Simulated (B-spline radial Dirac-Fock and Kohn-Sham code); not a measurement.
# Photoelectron lines of Am at 4310 eV

System: atomic americium, [Rn] 5f7 7s2.

Calculated with an atomic code on a B-spline grid, using the independent-particle Dirac-Slater model, thresholds from Dirac-Fock. The asymmetry parameter β is from the dipole term alone. Kinetic energies are from the vacuum level. Open shells are spread statistically over j, without multiplet splitting.

The last column is dσ/dΩ = σ/(4π) · [1 − (β/2) P₂(cos θ)] at θ = 90° from the beam of unpolarised light.

| subshell | electrons | binding (eV) | kinetic (eV) | σ (kb) | β | dσ/dΩ (kb/sr) |
| --- | --- | --- | --- | --- | --- | --- |
| M4 (3d3/2) | 4 | 4102.2 | 207.8 | 145 | 0.35 | 12.5 |
| M5 (3d5/2) | 6 | 3897.6 | 412.4 | ? | ? | ? |
| N1 (4s) | 2 | 1631.0 | 2679.0 | 6.99 | 1.70 | 0.792 |
| N2 (4p1/2) | 2 | 1452.5 | 2857.5 | 8.78 | 1.61 | 0.980 |
| N3 (4p3/2) | 4 | 1174.5 | 3135.5 | 22.4 | 1.58 | 2.49 |
| N4 (4d3/2) | 4 | 891.2 | 3418.8 | 24.8 | 1.34 | 2.64 |
| N5 (4d5/2) | 6 | 840.6 | 3469.4 | 33.8 | 1.37 | 3.61 |
| N6 (4f5/2) | 6 | 465.8 | 3844.2 | 13.0 | 1.06 | 1.31 |
| N7 (4f7/2) | 8 | 452.8 | 3857.2 | 16.0 | 1.03 | 1.60 |
| O1 (5s) | 2 | 376.0 | 3934.0 | 2.05 | 1.73 | 0.234 |
| O2 (5p1/2) | 2 | 303.1 | 4006.9 | 2.39 | 1.71 | 0.271 |
| O3 (5p3/2) | 4 | 236.0 | 4074.0 | 5.57 | 1.66 | 0.627 |
| O4 (5d3/2) | 4 | 126.7 | 4183.3 | 4.86 | 1.42 | 0.524 |
| O5 (5d5/2) | 6 | 116.6 | 4193.4 | 6.52 | 1.41 | 0.701 |
| O6 (5f5/2) | 3 | 5.48 | 4304.5 | 0.642 | 1.07 | 0.0648 |
| O7 (5f7/2) | 4 | 4.30 | 4305.7 | 0.765 | 1.04 | 0.0767 |
| P1 (6s) | 2 | 58.20 | 4251.8 | 0.425 | 1.74 | 0.0485 |
| P2 (6p1/2) | 2 | 35.03 | 4275.0 | 0.416 | 1.72 | 0.0473 |
| P3 (6p3/2) | 4 | 24.10 | 4285.9 | 0.844 | 1.68 | 0.0954 |
| Q1 (7s) | 2 | 5.00 | 4305.0 | 0.0354 | 1.74 | 0.00404 |

Q: What are σ and β for M5 (3d5/2)?

A: σ = 198 kb, the largest of all subshells and 40 % of the total, and β = 0.66, which gives dσ/dΩ = 18.4 kb/sr.

Run: 6.1 s of CPU time on 1 thread of Intel(R) Xeon(R) Platinum 8375C CPU @ 2.90GHz (shared host), peak memory 0.46 GiB.
